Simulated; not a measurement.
All-electron atom: As III in [Ar] 3d10 4s2 4p0.5 4d0.5 (fractional occupations, a model configuration). All-electron calculation, Dirac Kohn-Sham, PBE, spin-unpolarised, spherical densities, finite nucleus; open shells fill j = l - 1/2 first; Fermi nuclear charge, rms radius 4.0968 fm. Program: a radial shooting solver on a logarithmic mesh with Libxc functionals.

Spin-orbit splittings of the eigenvalues, e(l+1/2) - e(l-1/2), with zeta = 2 splitting/(2l+1) and mean radii in bohr:

| shell | occ. | splitting (eV) | zeta (eV) | <r> j=l-1/2 | <r> j=l+1/2 |
|---|---|---|---|---|---|
| 2p | 6 | 36.57 | 24.38 | 0.1746 | 0.1783 |
| 3p | 6 | 5.025 | 3.350 | 0.6097 | 0.6203 |
| 3d | 10 | 0.7321 | 0.2928 | 0.6716 | 0.6762 |
| 4p | 0.5 | 0.4166 | 0.2778 | 2.099 | 2.129 |
| 4d | 0.5 | 0.02952 | 0.01181 | 3.367 | 3.378 |
| 5p | 0 | 0.09061 | 0.06041 | 5.091 | 5.139 |

The calculation behind this took 0.16 s of wall time on one thread (processor not recorded).
